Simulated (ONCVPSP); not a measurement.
# Building the ONCV potential for I (Z = 53) (LDA (Perdew-Zunger), scalar-relativistic).

Input for ONCVPSP 4.0.1:

```
# ATOM AND REFERENCE CONFIGURATION
# atsym  z   nc   nv     iexc    psfile
  I 53.00    8    3        3      upf
#
#   n    l    f
    1    0    2.00
    2    0    2.00
    2    1    6.00
    3    0    2.00
    3    1    6.00
    3    2   10.00
    4    0    2.00
    4    1    6.00
    4    2   10.00
    5    0    2.00
    5    1    4.50
#
# PSEUDOPOTENTIAL AND OPTIMIZATION
# lmax
    3
#
#   l,   rc,      ep,       ncon, nbas, qcut
    0    1.30    0.00    4    7    4.60
    1    1.95    0.00    4    8    4.60
    2    1.50    0.00    4    9   10.00
    3    1.65    0.19    4    8    7.50
#
# LOCAL POTENTIAL
# lloc, lpopt,  rc(5),   dvloc0
    4    5    1.20    0.00
#
# VANDERBILT-KLEINMAN-BYLANDER PROJECTORs
# l, nproj, debl
    0    3    0.60
    1    2    3.90
    2    2    0.30
    3    2    3.40
#
# MODEL CORE CHARGE
# icmod, fcfact, rcfact
    1    0.30    0.00
#
# LOG DERIVATIVE ANALYSIS
# epsh1, epsh2, depsh
   -4.00    5.00    0.02
#
# OUTPUT GRID
# rlmax, drl
    6.00    0.01
#
# TEST CONFIGURATIONS
# ncnf
    4
# nvcnf
#   n    l    f
    3
    4    2   10.00
    5    0    2.00
    5    1    5.00
#
    3
    4    2   10.00
    5    0    2.00
    5    1    4.00
#
    3
    4    2   10.00
    5    0    2.00
    5    1    3.00
#
    3
    4    2   10.00
    5    0    1.00
    5    1    6.00
#
```

Command:

```bash
oncvpsp.x < I.dat > I.out
```

Resulting log (shortened: citation, most of the input echo, consistency checks and plot data are left out):

```
ONCVPSP  (Optimized Norm-Conservinng Vanderbilt PSeudopotential)
scalar-relativistic version 4.0.1

#   n    l    f        energy (Ha)
    1    0    2.00    -1.2110015E+03
    2    0    2.00    -1.8728455E+02
    2    1    6.00    -1.6820660E+02
    3    0    2.00    -3.7917767E+01
    3    1    6.00    -3.1734928E+01
    3    2   10.00    -2.2448639E+01
    4    0    2.00    -6.7902887E+00
    4    1    6.00    -4.8489641E+00
    4    2   10.00    -2.0186226E+00
    5    0    2.00    -8.0681208E-01
    5    1    4.50    -4.1401136E-01

Reference configufation results
  iterations    25
  all-electron total energy (Ha)   -7.11044296D+03

Begin loop to  construct optimized pseudo wave functions
and semi-local pseudopoentials for all angular momenta

WARNING wellstate: negative energy specified for n= 6 l=  0
WARNING scattering state with energy  0.25000000
WARNING will be used for the first projector

   Wellstate for l =  0  n =  6
     eigenvalue =   0.2500
     asymptotic potential =   0.7500
     half-point radius =  4.2882

   Wellstate for l =  0  n =  7
     eigenvalue =   0.8500
     asymptotic potential =   1.3500
     half-point radius =  5.3743

Calculating optimized projector #   1

 for l=   0

    Fraction of norm inside rc  0.138875
    Optimizing pswf for qcut=   4.58 a_B^-1,  ecut=  10.51 Ha

optimize: ERROR ps0norm > uunorm, code will stop
```

The run stopped because the continuity conditions at rc already need more norm inside rc than the all-electron wave has, so norm conservation cannot be met.

The run took about 0.23 s on one core of a shared server CPU.
